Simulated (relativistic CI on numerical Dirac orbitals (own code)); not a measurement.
## Sensitivity of the levels of Po VII to α

Computed by Dirac-Coulomb-Breit CI, KLI orbitals optimised for each configuration, derivatives by finite differences, unscaled Slater integrals, QED left out (own radial code, finite nucleus).

CI space (outside the closed core [Xe] 4f14): 5d10, 5d9 6s, 5d9 5f, 5d9 6p, 5d9 6d. Double excitations out of closed p, d and f shells are left out; levels of such configurations are missing from the list, as are those of other unlisted configurations, and high levels can miss mixing partners.

With x = (α/α₀)² − 1 an excitation energy changes as ω = ω₀ + qx; K = 2q/ω₀ is the relative enhancement. Terms are leading LS components, so labels can repeat.

Lowest level 5d10 1S_0.

| Level | ω₀ (cm⁻¹) | q (cm⁻¹) |
| --- | --- | --- |
| 5d9 6s 3D_3 | 194002 | -117400 |
| 5d9 6s 3D_2 | 199539 | -114100 |
| 5d9 6s 3D_1 | 222504 | -90260 |
| 5d9 6s 1D_2 | 227472 | -88440 |
| 5d9 6p 3P°_2 | 298849 | -91010 |
| 5d9 6p 3F°_3 | 302082 | -91240 |
| 5d9 6p 3F°_2 | 327822 | -64250 |
| 5d9 6p 3P°_1 | 332532 | -56780 |
| 5d9 6p 3F°_4 | 338037 | -38170 |
| 5d9 6p 1D°_2 | 343153 | -40360 |
| 5d9 6p 1P°_1 | 345302 | -41240 |
| 5d9 6p 3D°_3 | 346851 | -37850 |
| 5d9 6p 3P°_0 | 361231 | -10810 |
| 5d9 6p 3F°_3 | 369398 | -10790 |
| 5d9 6p 3D°_1 | 370525 | -12350 |
| 5d9 6p 3D°_2 | 374319 | -11090 |
| 5d9 5f 3P°_0 | 457209 | -21300 |
| 5d9 5f 3P°_1 | 460354 | -20000 |
| 5d9 5f 3P°_2 | 465492 | -19230 |
| 5d9 5f 3H°_6 | 467815 | -21910 |
| 5d9 5f 3H°_5 | 470624 | -21650 |
| 5d9 6d 3S_1 | 473244 | -31880 |
| 5d9 5f 3F°_2 | 475071 | -22220 |

At this charge configurations can still be misplaced by up to about 7 % of their energy. Levels and lines within the n = 5 or 6 shells can be off by up to 10 % or somewhat more, and those that change n by about 2 %, since core polarisation is missing. Levels that differ in their count of f electrons can be misplaced by several ten thousand cm⁻¹, since the correlation energy of f electrons is missing or only estimated; rates across such gaps can be off by orders of magnitude.

(1) Which transition from the lowest level has the largest |K|?

Answers

(1) 5d9 6s 3D_3 at 194002 cm⁻¹, K = -1.21.
